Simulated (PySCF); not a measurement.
Cl4F2Ga2, neutral, multiplicity 1. Atoms are numbered in the order given.

```xyz
8

Ga     0.0000     0.0000     1.4851
Ga     0.0000     0.0000    -1.4851
F      1.2251     0.0000     0.0000
Cl     0.0000    -1.9047     2.4212
Cl     0.0000     1.9047     2.4212
F     -1.2251     0.0000     0.0000
Cl     0.0000    -1.9047    -2.4212
Cl     0.0000     1.9047    -2.4212
```

Geometry: TPSSh-D3(BJ)/def2-SVP. The isomer is the one that the SMILES or the coordinates give; other isomers of the formula were not compared.

Calculation: PBE0/def2-SVP (PySCF).

ESP charges are fitted to the potential on shells at 1.4 to 2.0 van der Waals radii. Atomic charges (e):

```json
[
 {"atom": "Ga1", "meta-Löwdin": "0.82", "Löwdin": "-0.09", "IAO": "0.97", "ESP fit": "0.45", "Mulliken": "0.80"},
 {"atom": "Ga2", "meta-Löwdin": "0.82", "Löwdin": "-0.09", "IAO": "0.97", "ESP fit": "0.45", "Mulliken": "0.80"},
 {"atom": "F3", "meta-Löwdin": "-0.40", "Löwdin": "-0.10", "IAO": "-0.46", "ESP fit": "-0.17", "Mulliken": "-0.39"},
 {"atom": "Cl4", "meta-Löwdin": "-0.21", "Löwdin": "0.09", "IAO": "-0.26", "ESP fit": "-0.14", "Mulliken": "-0.20"},
 {"atom": "Cl5", "meta-Löwdin": "-0.21", "Löwdin": "0.09", "IAO": "-0.26", "ESP fit": "-0.14", "Mulliken": "-0.20"},
 {"atom": "F6", "meta-Löwdin": "-0.40", "Löwdin": "-0.10", "IAO": "-0.46", "ESP fit": "-0.17", "Mulliken": "-0.39"},
 {"atom": "Cl7", "meta-Löwdin": "-0.21", "Löwdin": "0.09", "IAO": "-0.26", "ESP fit": "-0.14", "Mulliken": "-0.20"},
 {"atom": "Cl8", "meta-Löwdin": "-0.21", "Löwdin": "0.09", "IAO": "-0.26", "ESP fit": "-0.14", "Mulliken": "-0.20"}
]
```
